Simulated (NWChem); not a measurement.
Molecule: AlH4SF; SMILES of its parts S.[F][AlH2]

```xyz
7

Al    -0.6840    -0.9682     0.0163
H     -1.5447    -0.9272     1.3525
H     -1.3209    -0.9096    -1.4392
F      0.8369    -1.6619     0.1338
S      0.0885     1.5164     0.0959
H      0.9271     1.4315     1.1498
H      1.0863     1.4469    -0.8099
```
Atoms are numbered in this order, from 1.

Results from NWChem. Geometry optimised at B3LYP/6-31G*; all other runs use it. Pople sets run with spherical d functions. Vzz has the sign of the potential's second derivative.

| quantity | level | value |
|---|---|---|
| vertical ionisation energy, ΔSCF (eV) | Hartree-Fock/def2-SVPD | 10.16 |
| first state with f > 0.002 (eV), F K edge, unshifted | PBE/6-311G**, TDA | 657.8 |
| Vzz Al1 (a.u.) | PBE/cc-pVTZ | 0.962 |
| vertical, lowest state with f > 0.02, singlet (eV) | CAM-B3LYP/6-31G*, full TDDFT | (withheld) |
| dipole (D) | B3LYP/6-31G* | (withheld) |
| highest harmonic frequency (cm⁻¹) | B3LYP/6-31G* | (withheld) |

**Question.** Some entries are withheld; supply them.

**Answer.** 
- vertical, lowest state with f > 0.02, singlet (eV), value: 7.76
- dipole (D), value: 3.60
- highest harmonic frequency (cm⁻¹), value: 2712
